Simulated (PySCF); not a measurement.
HF₂GaO (SMILES [OH][Ga]([F])[F]), singlet, geometry from GFN2-xTB (such geometries of metal compounds can be far from the true shape); HF/6-31G, IEF-PCM(dichloromethane) run with PySCF.

PySCF was given this input:
```python
from pyscf import gto, scf, solvent

mol = gto.M(
    atom='''
Ga    0.016607    0.022287   -0.002115
F    -1.416887   -0.943450   -0.221159
F     0.018977    1.614125   -0.668444
O     1.354942   -0.647724    0.861279
H     1.226835   -1.545170    1.181766
''',
    basis='6-31g',
    charge=0,
    spin=0,
    verbose=4,
)

mf = scf.RHF(mol)
mf = mf.PCM()
mf.with_solvent.method = 'IEF-PCM'
mf.with_solvent.eps = 8.93
mf.with_solvent.r_probe = 0.5
mf.kernel()
mf.analyze()
```

### Question
Predict the main parts of the log of this PySCF run.

### Answer

```
PySCF version 2.14.0

[INPUT] verbose = 4
[INPUT] num. atoms = 5
[INPUT] num. electrons = 58
[INPUT] charge = 0
[INPUT] spin (= nelec alpha-beta = 2S) = 0
[INPUT] symmetry False subgroup None
[INPUT] Mole.unit = angstrom
[INPUT] Symbol           X                Y                Z      unit          X                Y                Z       unit  Magmom
[INPUT]  1 Ga     0.016607000000   0.022287000000  -0.002115000000 AA    0.031382681751   0.042116326138  -0.003996770753 Bohr   0.0
[INPUT]  2 F     -1.416887000000  -0.943450000000  -0.221159000000 AA   -2.677528379457  -1.782862112221  -0.417929939983 Bohr   0.0
[INPUT]  3 F      0.018977000000   1.614125000000  -0.668444000000 AA    0.035861332666   3.050254180814  -1.263176089609 Bohr   0.0
[INPUT]  4 O      1.354942000000  -0.647724000000   0.861279000000 AA    2.560469294670  -1.224020964308   1.627581426839 Bohr   0.0
[INPUT]  5 H      1.226835000000  -1.545170000000   1.181766000000 AA    2.318382150031  -2.919948115894   2.233214083323 Bohr   0.0

nuclear repulsion = 300.278091011887
number of shells = 28
number of NR pGTOs = 160
number of NR cGTOs = 56
basis = 6-31g
ecp = {}

******** <class 'pyscf.solvent._attach_solvent.PCMRHF'> ********
method = PCMRHF
initial guess = minao
damping factor = 0
level_shift factor = 0
DIIS = <class 'pyscf.scf.diis.CDIIS'>
diis_start_cycle = 1
diis_space = 8
diis_damp = 0
SCF conv_tol = 1e-09
SCF conv_tol_grad = None
SCF max_cycles = 50
direct_scf = True
direct_scf_tol = 1e-13
******** <class 'pyscf.solvent.pcm.PCM'> (In testing) ********

WARN: PCM is an experimental feature. It is still in testing.
Features and APIs may be changed in the future.

lebedev_order = 29 (302 grids per sphere)
eps = 8.93
frozen = False
Set gradient conv threshold to 3.16228e-05
Initial guess from minao.
PCM E_diel = -0.000378169683163617
Solvent Energy = -0.000378169683163617
init E= -2196.66991711813
  HOMO = -0.492131816117692  LUMO = -0.0781355731151789  gap/eV = 11.26541
PCM E_diel = -0.012703104297843
Solvent Energy = -0.012703104297843
cycle= 1 E= -2197.19920892919  delta_E= -0.529  |g|= 0.757  |ddm|= 2.31
  HOMO = -0.461232328860096  LUMO = 0.0613371029245036  gap/eV = 14.21984
PCM E_diel = -0.00854065738418886
Solvent Energy = -0.00854065738418886
cycle= 2 E= -2197.26931776612  delta_E= -0.0701  |g|= 0.481  |ddm|= 0.833
  HOMO = -0.536145169762749  LUMO = 0.0489199638020197  gap/eV = 15.92043
PCM E_diel = -0.00977944550505875
Solvent Energy = -0.00977944550505875
cycle= 3 E= -2197.30576671221  delta_E= -0.0364  |g|= 0.0335  |ddm|= 0.283
  HOMO = -0.52921058215908  LUMO = 0.0521172713692013  gap/eV = 15.81874
PCM E_diel = -0.00969761531183688
Solvent Energy = -0.00969761531183688
cycle= 4 E= -2197.30612813462  delta_E= -0.000361  |g|= 0.0137  |ddm|= 0.0437
  HOMO = -0.528980627749899  LUMO = 0.0526385365615614  gap/eV = 15.82666
PCM E_diel = -0.00969296291144962
Solvent Energy = -0.00969296291144962
cycle= 5 E= -2197.3061637327  delta_E= -3.56e-05  |g|= 0.00332  |ddm|= 0.011
  HOMO = -0.528406488198565  LUMO = 0.052580006052855  gap/eV = 15.80945
PCM E_diel = -0.00969275134884154
Solvent Energy = -0.00969275134884154
cycle= 6 E= -2197.30617123362  delta_E= -7.5e-06  |g|= 0.000906  |ddm|= 0.00691
  HOMO = -0.528459793944591  LUMO = 0.0525618970239705  gap/eV = 15.81041
PCM E_diel = -0.0096905841424099
Solvent Energy = -0.0096905841424099
cycle= 7 E= -2197.30617200148  delta_E= -7.68e-07  |g|= 0.000443  |ddm|= 0.00258
  HOMO = -0.528303989327237  LUMO = 0.0525682704505042  gap/eV = 15.80634
PCM E_diel = -0.00968966585736409
Solvent Energy = -0.00968966585736409
cycle= 8 E= -2197.30617207356  delta_E= -7.21e-08  |g|= 7.85e-05  |ddm|= 0.000653
  HOMO = -0.528292847792443  LUMO = 0.0525660327114785  gap/eV = 15.80598
PCM E_diel = -0.00968948764290703
Solvent Energy = -0.00968948764290703
cycle= 9 E= -2197.30617207786  delta_E= -4.31e-09  |g|= 1.81e-05  |ddm|= 0.000197
  HOMO = -0.528288023284537  LUMO = 0.0525655925906587  gap/eV = 15.80583
PCM E_diel = -0.0096894910227258
Solvent Energy = -0.0096894910227258
cycle= 10 E= -2197.30617207812  delta_E= -2.58e-10  |g|= 3.6e-06  |ddm|= 4.53e-05
  HOMO = -0.528288268399252  LUMO = 0.0525654668148183  gap/eV = 15.80584
PCM E_diel = -0.00968950051524422
Solvent Energy = -0.00968950051524422
Extra cycle  E= -2197.30617207813  delta_E= -1.23e-11  |g|= 1.73e-06  |ddm|= 5.69e-06
converged SCF energy = -2197.30617207813
**** SCF Summaries ****
Total Energy =                       -2197.306172078132931
Nuclear Repulsion Energy =             300.278091011886602
One-electron Energy =                -3665.249347594508436
Two-electron Energy =                 1167.674774005004110
Two-electron Coulomb Energy =         1270.256784336678493
DFT Exchange-Correlation Energy =     -102.582010331674383
HOMO-LUMO gap [eV] =                    15.805835210068922
**** MO energy ****
MO #1   energy= -378.892439048468  occ= 2
MO #2   energy= -48.2663024996248  occ= 2
MO #3   energy= -42.5996824742513  occ= 2
MO #4   energy= -42.5955827074535  occ= 2
MO #5   energy= -42.5949354587916  occ= 2
MO #6   energy= -26.2701939200833  occ= 2
MO #7   energy= -26.2639653186216  occ= 2
MO #8   energy= -20.5849348291176  occ= 2
MO #9   energy= -6.49380881162671  occ= 2
MO #10  energy= -4.59144509814958  occ= 2
MO #11  energy= -4.58727636832696  occ= 2
MO #12  energy= -4.58676868103607  occ= 2
MO #13  energy= -1.55696646695712  occ= 2
MO #14  energy= -1.54786779167719  occ= 2
MO #15  energy= -1.37420134968126  occ= 2
MO #16  energy= -1.2823835858894   occ= 2
MO #17  energy= -1.28211312036936  occ= 2
MO #18  energy= -1.27538417715715  occ= 2
MO #19  energy= -1.27022558079399  occ= 2
MO #20  energy= -1.2530798474437   occ= 2
MO #21  energy= -0.717503500342735 occ= 2
MO #22  energy= -0.668565333845299 occ= 2
MO #23  energy= -0.637737072001298 occ= 2
MO #24  energy= -0.634186460894202 occ= 2
MO #25  energy= -0.622426874424274 occ= 2
MO #26  energy= -0.615261751980641 occ= 2
MO #27  energy= -0.605251846292186 occ= 2
MO #28  energy= -0.536154900885514 occ= 2
MO #29  energy= -0.528288268399252 occ= 2
MO #30  energy= 0.0525654668148183 occ= 0
MO #31  energy= 0.0825026450365645 occ= 0
MO #32  energy= 0.14178517835623   occ= 0
MO #33  energy= 0.152072567028207  occ= 0
MO #34  energy= 0.237131407319486  occ= 0
MO #35  energy= 0.268312538816076  occ= 0
MO #36  energy= 0.294858423464637  occ= 0
MO #37  energy= 0.410918902942008  occ= 0
 ** Mulliken pop on meta-lowdin orthogonal AOs  **
 ** Mulliken pop  **
 ** Mulliken atomic charges  **
charge of    0Ga =      1.46215
charge of    1F =     -0.54259
charge of    2F =     -0.52749
charge of    3O =     -0.74476
charge of    4H =      0.35269
Dipole moment(X, Y, Z, Debye):  0.51531, -2.18240,  1.13925
```
